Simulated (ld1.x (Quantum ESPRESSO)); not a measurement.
## V: RRKJ pseudisation with PBE, scalar-relativistic reference atom.

Input for ld1.x (Quantum ESPRESSO) 7.5:

```
&input
   title='V', zed=23., rel=1, dft='PBE', iswitch=3,
   config='[Ar] 3d3 4s2 4p0',
   nld=3, rlderiv=2.45, eminld=-7.0, emaxld=5.0, deld=0.02
 /
 &inputp
   pseudotype=2, tm=.false., lloc=0,
   nlcc=.true., rcore=1.10,
   file_pseudopw='V.UPF', file_wfcaegen='ae.wfc', file_wfcncgen='nc.wfc', file_beta='beta', file_chi='chi'
 /
3
3P  2  1   6.00   0.00  1.65  1.65  0.0
3D  3  2   3.00   0.00  2.25  2.25  0.0
3S  1  0   2.00   0.00  1.45  1.45  0.0
 &test
   configts(1)='3s2 3p6 3d3 4s2 4p0'
 /
```

Command:

```bash
ld1.x < V.in > V.out
```

Output (shortened: banner, matrices, multipoles, cross overlaps and the repeated all-electron block are left out):

```
Program LD1 v.7.5
     --------------------------- All-electron run ----------------------------

     V
     scalar relativistic calculation

     atomic number is 23.00
     dft =PBE   lsd =0 sic =0 latt =0  beta=0.20 tr2=1.0E-14
     Exchange-correlation= PBE
                           (   1   4   3   4   0   0   0)
     mesh =1181 r(mesh) = 100.93793 a.u. xmin = -7.00 dx = 0.01250
     1 Ry =  13.60569312 eV, c = 137.03599908

     n l     nl                  e(Ry)          e(Ha)          e(eV)
     1 0     1S 1( 2.00)      -394.2962      -197.1481     -5364.6728
     2 0     2S 1( 2.00)       -44.2933       -22.1466      -602.6404
     2 1     2P 1( 6.00)       -36.9815       -18.4907      -503.1587
     3 0     3S 1( 2.00)        -5.1622        -2.5811       -70.2352
     3 1     3P 1( 6.00)        -3.2370        -1.6185       -44.0412
     3 2     3D 1( 3.00)        -0.3796        -0.1898        -5.1645
     4 0     4S 1( 2.00)        -0.3456        -0.1728        -4.7020
     4 1     4P 1( 0.00)        -0.1061        -0.0531        -1.4439

     final scf error:  5.2E-15 reached in  29 iterations

     Etot =   -1898.012815 Ry,    -949.006408 Ha,  -25823.779905 eV

     Ekin =    1915.596250 Ry,     957.798125 Ha,   26063.014723 eV
     Encl =   -4517.437358 Ry,   -2258.718679 Ha,  -61462.866401 eV
     Eh   =     794.052679 Ry,     397.026339 Ha,   10803.637071 eV
     Exc  =     -90.224385 Ry,     -45.112193 Ha,   -1227.565299 eV

     normalization and overlap integrals

     s(1S/1S) =  1.000000  <r> =   0.0664  <r2> =    0.0059  r(max) =   0.0435
     s(2S/2S) =  1.000000  <r> =   0.3082  <r2> =    0.1123  r(max) =   0.2565
     s(2P/2P) =  1.000000  <r> =   0.2741  <r2> =    0.0926  r(max) =   0.2074
     s(3S/3S) =  1.000000  <r> =   0.9484  <r2> =    1.0380  r(max) =   0.8204
     s(3P/3P) =  1.000000  <r> =   1.0166  <r2> =    1.2187  r(max) =   0.8411
     s(3D/3D) =  1.000000  <r> =   1.4490  <r2> =    2.8547  r(max) =   0.8954
     s(4S/4S) =  1.000000  <r> =   3.3503  <r2> =   12.9900  r(max) =   2.7580
     s(4P/4P) =  1.000000  <r> =   4.7239  <r2> =   26.4989  r(max) =   3.6310

     ------------------------ End of All-electron run ------------------------

     --------------------- Generating NC pseudopotential ---------------------

      Generating local pot.: lloc=0, matching radius rcloc =   1.4500

      Computing core charge for nlcc:

       r > 1.11 : true rho core
       r < 1.11 : rho core = a sin(br)/r    a=   0.08  b=   2.71

      Integrated core pseudo-charge :   1.97

      Wfc   3P  rcut= 1.632  Estimated cut-off energy=       68.67 Ry
      This function has    0 nodes for 0 < r <    1.632

      Wfc   3D  rcut= 2.258  Estimated cut-off energy=       46.13 Ry
      This function has    0 nodes for 0 < r <    2.258

     ------------------- End of pseudopotential generation -------------------

     Computing logarithmic derivative in   2.44923
     Computing logarithmic derivative in   2.44923
     Computing the partial wave expansion
       no projector for channel:   0
     R is outside the sphere for l=    1 j= 0.00
     R is outside the sphere for l=    2 j= 0.00

     ---------------------- Testing the pseudopotential ----------------------

     V
     scalar relativistic calculation

     atomic number is 23.00   valence charge is 13.00
     dft =PBE   lsd =0 sic =0 latt =0  beta=0.20 tr2=1.0E-14
     mesh =1181 r(mesh) = 100.93793 xmin = -7.00 dx = 0.01250

     n l     nl             e AE (Ry)        e PS (Ry)    De AE-PS (Ry)
     1 0     3S   1( 2.00)       -5.16220       -5.16220        0.00000
     2 1     3P   1( 6.00)       -3.23697       -3.23697       -0.00000
     3 2     3D   1( 3.00)       -0.37958       -0.37958        0.00000
     2 0     4S   1( 2.00)       -0.34559       -0.38230        0.03671  !
     3 1     4P   1( 0.00)       -0.10613       -0.11024        0.00411

     eps = 9.7E-15  iter = 23

     Etot =   -1898.012815 Ry,    -949.006408 Ha,  -25823.779905 eV
     Etotps =  -141.455724 Ry,     -70.727862 Ha,   -1924.603177 eV

     Ekin =      55.444239 Ry,      27.722120 Ha,     754.357307 eV
     Encl =    -280.531549 Ry,    -140.265775 Ha,   -3816.826174 eV
     Ehrt =     113.881589 Ry,      56.940795 Ha,    1549.437958 eV
     Ecxc =     -17.188922 Ry,      -8.594461 Ha,    -233.867196 eV
     (Ecc =      -0.606463 Ry,      -0.303231 Ha,      -8.251348 eV)
     Epseu=     -13.061082 Ry,      -6.530541 Ha,    -177.705071 eV

     ---------------------- End of pseudopotential test ----------------------
```

The potential misses its own reference levels by up to 0.5 eV. ld1.x takes every shell without a wave as core, so the model core holds the 4s electrons as well and exchange and correlation see them twice. This cancels in the reference configuration, but the file is broken for other ones, and its errors say nothing about a proper core correction.

Generation and configuration tests took about 1.6 s on one core of a shared server CPU.

Transferability test of the new file with ld1.x, input:

```
&input
   title='V', zed=23., rel=1, dft='PBE', iswitch=2,
   config='[Ar] 3d3 4s2 4p0'
 /
 &test
   file_pseudo='V.UPF', nconf=8,
   configts(1)='3s2 3p6 3d3 4s2 4p0',
   configts(2)='3s2 3p6 3d3 4s1 4p0',
   configts(3)='3s2 3p6 3d3 4s0 4p0',
   configts(4)='3s2 3p6 3d2 4s0 4p0',
   configts(5)='3s2 3p6 3d3 4s1.5 4p0',
   configts(6)='3s2 3p6 3d3 4s0 4p2',
   configts(7)='3s2 3p6 3d1 4s0 4p0',
   configts(8)='3s2 3p6 3d4 4s0 4p0'
 /
```

```bash
ld1.x < V.test.in > V.test.out
```

Pseudopotential blocks of its output, shortened (energy terms left out; the distinct warnings before each block abridged to one line each):

```
     ---------------------- Testing the pseudopotential ----------------------

     n l     nl             e AE (Ry)        e PS (Ry)    De AE-PS (Ry)
     1 0     3S   1( 2.00)       -5.16220       -5.16220        0.00000
     2 1     3P   1( 6.00)       -3.23697       -3.23697       -0.00000
     3 2     3D   1( 3.00)       -0.37958       -0.37958        0.00000
     2 0     4S   1( 2.00)       -0.34559       -0.38230        0.03671  !
     3 1     4P   1( 0.00)       -0.10613       -0.11024        0.00411

     eps = 8.9E-15  iter = 30

     Etot =   -1898.012815 Ry,    -949.006408 Ha,  -25823.779905 eV
     Etotps =  -141.455725 Ry,     -70.727862 Ha,   -1924.603181 eV

     ---------------------- End of pseudopotential test ----------------------

          ---------------------- Testing the pseudopotential ----------------------

     n l     nl             e AE (Ry)        e PS (Ry)    De AE-PS (Ry)
     1 0     3S   1( 2.00)       -5.72074       -5.76991        0.04917  !
     2 1     3P   1( 6.00)       -3.79624       -3.84318        0.04694  !
     3 2     3D   1( 3.00)       -0.92848       -0.97057        0.04209  !
     2 0     4S   1( 1.00)       -0.80115       -0.88741        0.08626  !
     3 1     4P   1( 0.00)       -0.50232       -0.54697        0.04465  !

     eps = 8.1E-16  iter = 16

     Etot =   -1897.444328 Ry,    -948.722164 Ha,  -25816.045246 eV
     Etotps =  -140.827052 Ry,     -70.413526 Ha,   -1916.049656 eV
     dEtot_ae =       0.568487 Ry
     dEtot_ps =       0.628672 Ry,   Delta E=      -0.060186 Ry

     ---------------------- End of pseudopotential test ----------------------

          ---------------------- Testing the pseudopotential ----------------------

     n l     nl             e AE (Ry)        e PS (Ry)    De AE-PS (Ry)
     1 0     3S   1( 2.00)       -6.37798       -6.48657        0.10859  !
     2 1     3P   1( 6.00)       -4.45281       -4.55628        0.10347  !
     3 2     3D   1( 3.00)       -1.56677       -1.65786        0.09108  !
     2 0     4S   1( 0.00)       -1.30829       -1.45654        0.14826  !
     3 1     4P   1( 0.00)       -0.95286       -1.05596        0.10310  !

     eps = 4.9E-15  iter = 29

     Etot =   -1896.393595 Ry,    -948.196797 Ha,  -25801.749288 eV
     Etotps =  -139.659707 Ry,     -69.829853 Ha,   -1900.167112 eV
     dEtot_ae =       1.619221 Ry
     dEtot_ps =       1.796018 Ry,   Delta E=      -0.176797 Ry

     ---------------------- End of pseudopotential test ----------------------

          ---------------------- Testing the pseudopotential ----------------------

     n l     nl             e AE (Ry)        e PS (Ry)    De AE-PS (Ry)
     1 0     3S   1( 2.00)       -7.62866       -7.70595        0.07728  !
     2 1     3P   1( 6.00)       -5.68090       -5.75790        0.07700  !
     3 2     3D   1( 2.00)       -2.71620       -2.75836        0.04216  !
     2 0     4S   1( 0.00)       -2.04038       -2.24165        0.20127  !
     3 1     4P   1( 0.00)       -1.60409       -1.74119        0.13710  !

     eps = 6.8E-15  iter = 23

     Etot =   -1894.269646 Ry,    -947.134823 Ha,  -25772.851498 eV
     Etotps =  -137.462864 Ry,     -68.731432 Ha,   -1870.277544 eV
     dEtot_ae =       3.743169 Ry
     dEtot_ps =       3.992861 Ry,   Delta E=      -0.249692 Ry

     ---------------------- End of pseudopotential test ----------------------

          ---------------------- Testing the pseudopotential ----------------------

     n l     nl             e AE (Ry)        e PS (Ry)    De AE-PS (Ry)
     1 0     3S   1( 2.00)       -5.42805       -5.45115        0.02310  !
     2 1     3P   1( 6.00)       -3.50329       -3.52540        0.02211  !
     3 2     3D   1( 3.00)       -0.64172       -0.66172        0.02000  !
     2 0     4S   1( 1.50)       -0.56614       -0.62559        0.05945  !
     3 1     4P   1( 0.00)       -0.29548       -0.31751        0.02204  !

     eps = 3.0E-15  iter = 29

     Etot =   -1897.785591 Ry,    -948.892795 Ha,  -25820.688362 eV
     Etotps =  -141.204595 Ry,     -70.602297 Ha,   -1921.186383 eV
     dEtot_ae =       0.227224 Ry
     dEtot_ps =       0.251130 Ry,   Delta E=      -0.023906 Ry

     ---------------------- End of pseudopotential test ----------------------

          ---------------------- Testing the pseudopotential ----------------------

     n l     nl             e AE (Ry)        e PS (Ry)    De AE-PS (Ry)
     1 0     3S   1( 2.00)       -5.36114       -5.39970        0.03856  !
     2 1     3P   1( 6.00)       -3.43588       -3.47186        0.03597  !
     3 2     3D   1( 3.00)       -0.56504       -0.59202        0.02698  !
     2 0     4S   1( 0.00)       -0.45707       -0.51212        0.05505  !
     3 1     4P   1( 2.00)       -0.19417       -0.20118        0.00702  !

     eps = 7.4E-15  iter = 18

     Etot =   -1897.509003 Ry,    -948.754502 Ha,  -25816.925197 eV
     Etotps =  -140.870744 Ry,     -70.435372 Ha,   -1916.644108 eV
     dEtot_ae =       0.503812 Ry
     dEtot_ps =       0.584981 Ry,   Delta E=      -0.081169 Ry

     ---------------------- End of pseudopotential test ----------------------

          Warning: n=3, l=2 expected 0 nodes, found 1
     ---------------------- Testing the pseudopotential ----------------------

     n l     nl             e AE (Ry)        e PS (Ry)    De AE-PS (Ry)
     1 0     3S   1( 2.00)       -9.05984       -9.04299       -0.01684  !
     2 1     3P   1( 6.00)       -7.08509       -7.07428       -0.01082  !
     3 2     3D   1( 1.00)       -4.05592       -3.96626       -0.08966  !
     2 0     4S   1( 0.00)       -2.86898       -3.12141        0.25244  !
     3 1     4P   1( 0.00)       -2.35984       -2.52163        0.16179  !

     eps = 6.2E-15  iter = 32

     Etot =   -1890.898022 Ry,    -945.449011 Ha,  -25726.978210 eV
     Etotps =  -134.107526 Ry,     -67.053763 Ha,   -1824.625849 eV
     dEtot_ae =       7.114793 Ry
     dEtot_ps =       7.348198 Ry,   Delta E=      -0.233405 Ry

     ---------------------- End of pseudopotential test ----------------------

          ---------------------- Testing the pseudopotential ----------------------

     n l     nl             e AE (Ry)        e PS (Ry)    De AE-PS (Ry)
     1 0     3S   1( 2.00)       -5.37892       -5.46580        0.08687  !
     2 1     3P   1( 6.00)       -3.46785       -3.54748        0.07963  !
     3 2     3D   1( 4.00)       -0.66059       -0.73628        0.07569  !
     2 0     4S   1( 0.00)       -0.69797       -0.79241        0.09444  !
     3 1     4P   1( 0.00)       -0.42853       -0.48921        0.06068  !

     eps = 5.2E-15  iter = 32

     Etot =   -1897.483868 Ry,    -948.741934 Ha,  -25816.583212 eV
     Etotps =  -140.837676 Ry,     -70.418838 Ha,   -1916.194205 eV
     dEtot_ae =       0.528947 Ry
     dEtot_ps =       0.618048 Ry,   Delta E=      -0.089101 Ry

     ---------------------- End of pseudopotential test ----------------------
```
